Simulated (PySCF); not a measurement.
A side-by-side comparison of computed properties.

First species: C7H9FNP.
SMILES with atom numbers: `[CH3:1][P:2]([NH2:3])[c:4]1[cH:5][cH:6][cH:7][c:8]([F:9])[cH:10]1` (hydrogens: H11, H12, H13 on C1; H14, H15 on N3; H16 on C5; H17 on C6; H18 on C7; H19 on C10)

Cartesian coordinates in Å at the GFN2-xTB level; atoms count from 1:
```xyz
19
C7H9FNP angstrom
C     -2.207   -1.277    0.118
P     -1.793    0.423    0.727
N     -2.146    1.240   -0.752
C      0.030    0.277    0.511
C      0.665    0.447   -0.712
C      2.036    0.294   -0.814
C      2.792   -0.032    0.300
C      2.145   -0.190    1.512
F      2.873   -0.505    2.607
C      0.779   -0.034    1.639
H     -3.289   -1.392    0.075
H     -1.806   -2.011    0.813
H     -1.778   -1.425   -0.871
H     -1.939    2.231   -0.662
H     -3.137    1.157   -0.961
H      0.075    0.695   -1.581
H      2.524    0.426   -1.768
H      3.861   -0.161    0.240
H      0.305   -0.154    2.601
```

Second species: C2H6FPSi2.
SMILES: `F[SiH2]C#C[SiH2]P`

Levels: PBE0/pcSseg-1 for dipole moment, HOMO energy, LUMO energy and HOMO–LUMO gap; GFN2-xTB for rotational constant A and rotational constant C. Geometries: GFN2-xTB. All species are isolated and taken at one optimised geometry, non-relativistic unless stated. Electronic properties by PySCF.

Dipoles, sizes and rotational constants follow the conformer. The torsions of the flexible species, by atom-mapped SMILES:
- `[CH3:1][P:2]([NH2:3])[c:4]1[cH:5][cH:6][cH:7][c:8]([F:9])[cH:10]1`: C1–P2–C4–C5 81°, H–N3–P2–C1 -177°, H–N3–P2–C1 65°
- `[F:1][SiH2:2][C:3]#[C:4][SiH2:5][PH2:6]`: H–P6–Si5–C4 47°, H–P6–Si5–C4 -46°

**Question.** Which of the two has the higher LUMO energy, and by how much?

**Answer.** The first: -0.65 eV against -1.29 eV, a difference of 0.64 eV.

**Question.** Which has the higher dipole moment?

**Answer.** The first: 2.53 D against 1.55 D, a difference of 0.98 D.

**Question.** Which has the higher rotational constant A?

**Answer.** The second: 4.010 GHz against 2.315 GHz, a difference of 1.695 GHz.

**Question.** Which of the two has the higher rotational constant C, and by how much?

**Answer.** The first: 0.596 GHz against 0.517 GHz, a difference of 0.079 GHz.

**Question.** Which of the two has the higher HOMO energy, and by how much?

**Answer.** The first: -6.16 eV against -7.64 eV, a difference of 1.48 eV.

**Question.** Which has the higher HOMO–LUMO gap?

**Answer.** The second: 6.35 eV against 5.51 eV, a difference of 0.84 eV.

On the first: In atomic units the dipole is 1.00 e·bohr (1 au = 2.5417 D). A dipole of 2.53 D is allowed in C1, and pure rotational transitions are dipole-allowed.

On the second: The dipole equals about 5.2 × 10⁻³⁰ C·m (1 D = 3.33564 × 10⁻³⁰ C·m).

Of two timed runs behind this (PBE0/pcSseg-1 NMR shielding; inputs of 12 to 19 atoms), the shorter needed 30 s of wall time and the longer 2.3 min, on one thread of Arm Neoverse N1 (where recorded). Some hosts were shared with other jobs, which can slow a run.
